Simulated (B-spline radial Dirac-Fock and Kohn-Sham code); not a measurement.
Elastic scattering of 152 eV electrons by the free neptunium atom

These are calculated numbers from a radial finite-basis atomic code; the model is relativistic (Dirac) partial waves in the static field of the Dirac-Fock atom with Furness-McCarthy exchange, without polarisation or absorption potentials. Below a few hundred eV the neglected polarisation potential matters, most of all at small angles.

```csv
θ (°),dσ/dΩ (a₀²/sr),Sherman function
0,160,0.000
10,41.7,-0.008
20,4.00,-0.078
30,4.08,0.033
40,2.39,0.167
50,1.02,0.254
60,0.749,-0.076
70,0.917,-0.282
80,1.34,-0.177
90,1.54,-0.057
100,0.984,0.043
110,0.241,0.307
120,0.271,0.091
130,0.749,-0.052
140,0.641,-0.102
150,0.215,-0.225
160,0.839,-0.020
170,2.56,0.000
180,3.54,0.000
```

**Question.** What integrated cross sections go with this distribution?

**Answer.** The total elastic cross section is 25.8 a₀², the first transport cross section 10.8 a₀² and the second, weighted with (3/2) sin²θ, 13.1 a₀². The mean deflection is ⟨1 − cos θ⟩ = 0.418, and 17 % of the collisions scatter beyond 90°.

On this grid of angles the cross section has minima near 20°, 60°, 110°, 150°, from interference among the few low partial waves with large phase shifts.

Phase shifts modulo π (rad) for κ = −1 to −5: -0.762, -0.154, 0.264, 0.126, -0.786.
